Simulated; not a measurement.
Family: H-ended zinc-blende GaN [110] rods of face-fused cages. Gas-phase values, no solvent. Each species was relaxed from one start; no search for lower structures was made at this level.

These are PBE-D3(BJ)/def2-SVP values and carry that method's errors.

```json
[
 {"species": "Ga7N7H20 rod of 2 cages", "vertical ionisation energy (Delta-SCF) (eV)": "7.58", "dipole moment (D)": "12.31", "HOMO–LUMO gap (eV)": "4.17", "HOMO (eV)": "-5.49"},
 {"species": "Ga11N11H28 rod of 4 cages", "vertical ionisation energy (Delta-SCF) (eV)": "(withheld)", "dipole moment (D)": "(withheld)", "HOMO–LUMO gap (eV)": "(withheld)", "HOMO (eV)": "-4.97"},
 {"species": "Ga15N15H36 rod of 6 cages", "vertical ionisation energy (Delta-SCF) (eV)": "6.52", "dipole moment (D)": "34.68", "HOMO–LUMO gap (eV)": "2.06", "HOMO (eV)": "-4.60"},
 {"species": "Ga19N19H44 rod of 8 cages", "vertical ionisation energy (Delta-SCF) (eV)": "6.19", "dipole moment (D)": "47.10", "HOMO–LUMO gap (eV)": "(withheld)", "HOMO (eV)": "-4.32"},
 {"species": "Ga23N23H52 rod of 10 cages", "vertical ionisation energy (Delta-SCF) (eV)": "5.93", "dipole moment (D)": "60.18", "HOMO–LUMO gap (eV)": "(withheld)", "HOMO (eV)": "-4.09"}
]
```

Q: What belongs in the gaps?

A: 
- Ga11N11H28 rod of 4 cages, vertical ionisation energy (Delta-SCF) (eV): 6.94
- Ga11N11H28 rod of 4 cages, dipole moment (D): 23.23
- Ga11N11H28 rod of 4 cages, HOMO–LUMO gap (eV): 2.89
- Ga19N19H44 rod of 8 cages, HOMO–LUMO gap (eV): 1.44
- Ga23N23H52 rod of 10 cages, HOMO–LUMO gap (eV): 0.97
